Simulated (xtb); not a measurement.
xtb was given this input:
```
$ xtb mol.xyz --gfn 0 --uhf 1 --etemp 10000 --json

# file mol.xyz
13

N      2.25848506     0.30454530     0.09464035
C      0.89426149     0.11123477    -0.00030086
C      0.38031956    -1.03938007    -0.62176346
C     -0.96710454    -1.21532981    -0.62123305
C     -1.87854267    -0.36251902    -0.07013873
C     -1.36589402     0.78233125     0.53805143
C     -0.00477133     1.01153294     0.57176580
H      2.56320261     1.25158448     0.25473652
H      2.82685067    -0.20926552    -0.55942857
H      1.05605836    -1.74803684    -1.07890025
H     -2.94045527    -0.54861779    -0.09584477
H     -2.04410231     1.49403119     0.98741667
H      0.37943953     1.90126711     1.05125139
```

Task: What does this run give for the partial charges in atom order, total energy (a free energy at this electronic temperature)?

Result: 
| Property | Value |
|---|---|
| partial charges in atom order | N1 -1.18, C2 0.43, C3 -0.12, C4 -0.09, C5 -0.04, C6 -0.10, C7 -0.16, H8 0.41, H9 0.41, H10 0.12, H11 0.10, H12 0.11, H13 0.13 |
| total energy (a free energy at this electronic temperature) | -37.732381 Ry |
